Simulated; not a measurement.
The tin ion Sn2+, 48 electrons, occupied as [Ar] 3d10 4s2 4p5.75 4d10 5s2 6s0.25 (fractional occupations, a model configuration). Method: Dirac Kohn-Sham, HCTH/407, spin-unpolarised, spherical densities, point nucleus; open shells fill j = l - 1/2 first; computed with a radial shooting solver on a logarithmic mesh with Libxc functionals.

Normalised radial functions P(r) = r R(r) (large component), r in bohr:

```
   r/bohr * 4p1/2 (the largest magnitude, 1.23, reaches the edge; | marks zero)
 0.002168                             *
 0.002939                             *
 0.003983                             *
 0.005398                             |*
 0.007315                             |*
 0.009994                             |*
  0.01354                             | *
  0.01836                             |   *
  0.02488                             |    *
  0.03399                             |      *
  0.04606                             |        *
  0.06243                             |         *
   0.0846                             |       *
   0.1147                             | *
   0.1566                      *      |
   0.2123               *             |
   0.2877                *            |
   0.3899                            *|
   0.5327                             |                *
    0.722                             |                          *
   0.9785                             |                      *
    1.326                             |            *
    1.797                             |   *
    2.455                             |*
    3.327                             *
     4.51                             *
    6.112                             *
     8.35                             *
    11.32                             *
    15.34                             *
```

4p1/2: eigenvalue -116.61 eV, 2 radial nodes at r = 0.125, 0.397 bohr, <r> = 0.862 bohr, 90 % of the charge inside 1.27 bohr.

Timing: the run behind this took 0.15 s of wall time on one thread (processor not recorded).
